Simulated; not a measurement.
Reaction: CH2N (SMILES C=[N], doublet) → CH2N (SMILES [CH]=N, doublet, cis conformer of HCNH)
Each species at its own B3LYP-D3(BJ)/def2-TZVP minimum. For HCNH this is the local cis minimum, not the more stable trans form.

Wanted: isomerisation energy (enthalpy at 298 K, B3LYP-D3(BJ) rigid-rotor harmonic-oscillator terms), in kcal/mol. Open shells are spin-unrestricted; no spin-orbit coupling. CBS(X,Y): correlation extrapolated as X^-3, Hartree-Fock from the larger set (Q,5: extrapolated as (X+1)exp(-9√X)). A bracket is a step between two methods taken in the basis named. The functionals are non-relativistic, so their misses hold any scalar relativity. 'core' is core correlation in cc-pwCVTZ, 'X2C' scalar relativity in cc-pVTZ-DK, both at CCSD(T). The UHF reference of CH2N (C=[N], doublet) is spin-contaminated (<S^2> up to 0.18 over the pure value in the sets run). The UHF reference of CH2N ([CH]=N, doublet) is spin-contaminated (<S^2> up to 0.08 over the pure value in the sets run).

CCSD(T)/CBS(cc-pVQZ,cc-pV5Z) + [CCSDT(Q) - CCSD(T)]/cc-pVTZ + [CCSDTQ - CCSDT(Q)]/cc-pVDZ + core + X2C gives 12.3 kcal/mol.

What does PBE/def2-TZVPD give here, and how do the other levels compare?

PBE gives 10.1 kcal/mol, 2.2 kcal/mol below it. Differences of the others: r2SCAN/def2-TZVPD 0.1; PBE0/def2-TZVPD -0.4; wB97M-V/def2-TZVPD 0.0; CCSD(T)/CBS(cc-pVQZ,cc-pV5Z) + core + X2C -0.2 kcal/mol. Nearer than PBE: r2SCAN/def2-TZVPD, PBE0/def2-TZVPD, wB97M-V/def2-TZVPD, CCSD(T)/CBS(cc-pVQZ,cc-pV5Z) + core + X2C.
